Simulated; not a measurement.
A nudged elastic band was laid between two geometries of CH5PSSi (9 atoms, charge 0, multiplicity 1).

The calculation used RKS B3LYP-D4/6-31G.

* movable images: 7
* climbing image: yes
* spring: 5.0 eV/Å²
* optimiser: quadratic models (default)
* start path: IDPP
* force threshold: 0.05 eV/Å
* iteration limit: 60
* end points: relaxed

Image 0:

```xyz
9
Properties=species:S:1:pos:R:3
P -1.754 1.100 0.551
Si -0.205 -0.606 0.360
C 1.584 -0.156 -0.038
S 0.804 -1.110 -1.580
H -2.829 0.451 -0.172
H -1.279 1.850 -0.591
H -0.459 -1.739 1.299
H 1.833 0.874 -0.274
H 2.393 -0.711 0.428
```

Image 8:

```xyz
9
Properties=species:S:1:pos:R:3
P -1.554 1.281 -0.395
Si -0.119 -0.516 -0.100
C 1.574 -0.113 0.631
S 1.770 -0.441 -1.302
H -2.605 0.776 0.473
H -2.177 0.782 -1.605
H -0.687 -1.877 0.152
H 1.796 0.916 0.896
H 2.091 -0.854 1.233
```

(1) Which bonds break or form, and what moves?

(2) Give the energies along the band, and the barrier.

(3) What is the geometry of the highest image?

(4) What are the harmonic wavenumbers there?

Answers

(1) No bond is made or broken. The dihedral H6–P1–Si2–H7 goes from -173 to -63°.

(2) The run converged. The highest image is number 5 of 0 to 8, 1.0 kcal/mol above the first end and 0.3 kcal/mol above the last; the last end lies 0.7 kcal/mol above the first. A vibrational analysis at the climbing image gives one clearly imaginary mode, 101i cm⁻¹: a first-order saddle point. Limits of this set-up: no polarisation functions.

```json
{"image": "0", "path coordinate (Å)": "0.00", "energy (kcal/mol)": "0.0", "dihedral H6–P1–Si2–H7 (°)": "-173"}
{"image": "1", "path coordinate (Å)": "0.36", "energy (kcal/mol)": "0.1", "dihedral H6–P1–Si2–H7 (°)": "-161"}
{"image": "2", "path coordinate (Å)": "0.73", "energy (kcal/mol)": "0.3", "dihedral H6–P1–Si2–H7 (°)": "-148"}
{"image": "3", "path coordinate (Å)": "1.09", "energy (kcal/mol)": "0.7", "dihedral H6–P1–Si2–H7 (°)": "-135"}
{"image": "4", "path coordinate (Å)": "1.45", "energy (kcal/mol)": "0.9", "dihedral H6–P1–Si2–H7 (°)": "-121"}
{"image": "5", "path coordinate (Å)": "1.81", "energy (kcal/mol)": "1.0", "dihedral H6–P1–Si2–H7 (°)": "-107"}
{"image": "6", "path coordinate (Å)": "2.18", "energy (kcal/mol)": "0.9", "dihedral H6–P1–Si2–H7 (°)": "-92"}
{"image": "7", "path coordinate (Å)": "2.54", "energy (kcal/mol)": "0.7", "dihedral H6–P1–Si2–H7 (°)": "-78"}
{"image": "8", "path coordinate (Å)": "2.90", "energy (kcal/mol)": "0.7", "dihedral H6–P1–Si2–H7 (°)": "-63"}
```

(3) 
```xyz
9
Properties=species:S:1:pos:R:3:forces:R:3
P -1.649 1.246 -0.029 0.00 0.02 0.02
Si -0.168 -0.540 0.017 0.05 0.00 0.02
C 1.607 -0.157 0.533 -0.03 0.02 0.01
S 1.564 -0.525 -1.407 -0.02 -0.01 -0.01
H -2.851 0.446 0.099 -0.01 0.01 -0.02
H -1.738 1.368 -1.467 -0.01 -0.02 -0.01
H -0.734 -1.868 0.406 0.01 -0.01 -0.02
H 1.871 0.875 0.747 0.02 0.00 0.00
H 2.188 -0.891 1.082 -0.01 -0.01 -0.01
```

(4) 101i, 131, 169, 373, 460, 510, 549, 664, 689, 745, 796, 860, 942, 1061, 1102, 1461, 2186, 2270, 2301, 3164, 3264 cm⁻¹.

Run time: 62 s on 1 CPU thread of a shared host.
